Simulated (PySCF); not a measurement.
# How methods differ on the excitation energy of Po

Po [Xe] 4f14 5d10 6s2 6p4 (3P) → Po [Xe] 4f14 5d10 6s2 6p3 7s1 (5S), as a difference of total energies. All numbers are calculated (PySCF 2.14, a scalar-relativistic core potential, in aug-cc-pVTZ-PP with ECP60MDF (6s5p4d2f, 55 functions)). Correlated levels: valence: 5s2 5p6 5d10 frozen. The calculations carry no spin-orbit coupling.

```
           method  excitation energy (eV)
              UHF                   4.088
    MP2 (valence)                   4.410
SCS-MP2 (valence)                   4.598
   CCSD (valence)                   4.511
CCSD(T) (valence)                   4.518
```

Task: How much does correlation contribute at CCSD(T) (valence)?

Result: 4.518 − (4.088) = 0.430 eV, measured against UHF.

Spin-orbit coupling is strong in these open shells (close to jj coupling). The scalar numbers leave it out and a first-order estimate fails, so it can dominate the gap to the real levels.

The promoted electron is Rydberg-like, and one or two diffuse shells describe it only roughly, which tends to raise the upper state.
